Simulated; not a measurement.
Question: Isoelectronic series with 10 electrons, all held in the configuration [Ne], which need not be the ground one along the series. All-electron calculation, Dirac Kohn-Sham, PBE, spin-unpolarised, spherical densities, finite nucleus; Fermi nuclear charge, rms radius of each element as measured or else 0.836 A^(1/3) + 0.57 fm. Program: a radial shooting solver on a logarithmic mesh with Libxc functionals. Total energies (hartree) and mean radii <r> (bohr):

ion,E (hartree),2p3/2,2p1/2,2s1/2
Ne,-129.01345,0.9826,0.9795,0.8969
Ar8+,-507.99530,0.3703,0.3681,0.4087
Fe16+,-1148.52556,0.2314,0.2285,0.2622
Se24+,-2056.66697,0.1683,0.1647,0.1919
Mo32+,-3241.60045,0.1321,0.1278,0.1503
Sn40+,-4716.00126,0.1085,0.1035,0.1226
Ce48+,-6496.8377,0.09195,0.08608,0.1027
W64+,-11075.0079,0.07010,0.06250,0.07570
Pb72+,-13942.2463,0.06249,0.05395,0.06590
Th80+,-17262.4604,0.05626,0.04670,0.05763
Cf88+,-21113.5117,0.05105,0.04038,0.05048
Sg96+,-25605.9643,0.04663,0.03473,0.04414
Fl104+,-30907.7009,0.04283,0.02951,0.03841

Estimate the row of Dy56+.

Answer: E (hartree) -8606.5390; 2p3/2 0.07964; 2p1/2 0.07292; 2s1/2 0.08765.

Time and hardware: 14 timed runs behind this took 0.04 to 0.05 s of wall time each (median 0.04 s), on one thread (processor not recorded).
